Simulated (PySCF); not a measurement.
This PySCF input asks for the NMR shieldings of `CCc1ccpcp1`, C₆H₈P₂; the geometry comes from GFN2-xTB.

```python
import basis_set_exchange as bse
import numpy as np
from pyscf import gto, dft
from pyscf.prop import nmr

atoms = """
C    -2.149352   -0.758681    0.495023
C    -1.371330   -0.386518   -0.767879
C     0.065802   -0.088449   -0.425709
C     0.392306    1.193436   -0.017836
C     1.626969    1.666189    0.380458
P     3.123365    0.798961    0.497325
C     2.668203   -0.790247   -0.006342
P     1.158444   -1.448210   -0.524016
H    -1.704916   -1.637057    0.960140
H    -3.186536   -0.978288    0.252596
H    -2.124029    0.057960    1.213784
H    -1.833564    0.485959   -1.236374
H    -1.419444   -1.220852   -1.472543
H    -0.421765    1.913177   -0.016443
H     1.685607    2.712037    0.660434
H     3.482642   -1.510474   -0.004029
"""
names = dict.fromkeys(["C", "P", "H"], "pcSseg-1")
basis = {el: gto.basis.parse(bse.get_basis(n, elements=[el], fmt="nwchem")) for el, n in names.items()}
mol = gto.M(atom=atoms, basis=basis, charge=0, verbose=0)
mf = dft.RKS(mol, xc="PBE0")
mf.grids.level = 2
mf.grids.alignment = dft.numint.BLKSIZE   # the property module wants whole blocks of grid points
mf.conv_tol = 1e-9
mf.kernel()

calc = nmr.RKS(mf)   # GIAO
C = mf.mo_coeff
Co = C[:, mf.mo_occ > 0]
resp = mf.gen_response(singlet=True, hermi=2)
def vind(x):   # induced exchange potential for any number of trial vectors
    d = np.einsum("pi,xij,qj->xpq", C, 2 * x.reshape(-1, C.shape[1], Co.shape[1]), Co, optimize=True)
    return np.einsum("xpq,pi,qj->xij", resp(d - d.transpose(0, 2, 1)), C, Co, optimize=True).ravel()
mo1, _ = nmr.rhf.solve_mo1(calc, with_cphf=vind)
sigma = calc.kernel(mo1)
for i, s in enumerate(sigma):   # ppm
    print("%2d %-2s %9.2f" % (i, mol.atom_pure_symbol(i), np.trace(s) / 3))
```

Problem. Give the expected output.

Solution. 
```
 0 C     160.61
 1 C     146.37
 2 C       0.17
 3 C      48.38
 4 C      24.06
 5 P      71.34
 6 C     -10.07
 7 P      52.41
 8 H      30.53
 9 H      30.11
10 H      30.51
11 H      28.74
12 H      28.31
13 H      23.36
14 H      22.31
15 H      20.76
```

These numbers come from an equivalent density-fitted implementation of the same equations, which agrees with the script to about 0.01 ppm for H and up to a few tenths of a ppm for heavy atoms, so last digits may differ.

Problem. Turn these shieldings into chemical shifts. Referencing at the same level of theory: 13C (σ = 186.93 ppm) and 1H (σ = 31.72 ppm) vs TMS; H3PO4 for 31P (σ = 318.38 ppm).

Solution. Averaging equivalent atoms: C 6: 197.0; C 2: 186.8; C 4: 162.9; C 3: 138.5; C 1: 40.6; C 0: 26.3; P 7: 266.0; P 5: 247.0; H 15: 10.96; H 14: 9.41; H 13: 8.36; H 11/12: 3.19; H 8/9/10: 1.33 ppm. Experimental scales use liquid or dissolved standards, which lie at an offset from isolated H3PO4.

Size and cost of the density-fitted run: 190 basis functions, 50 s wall time on 1 thread of an Arm Neoverse N1, shared host.
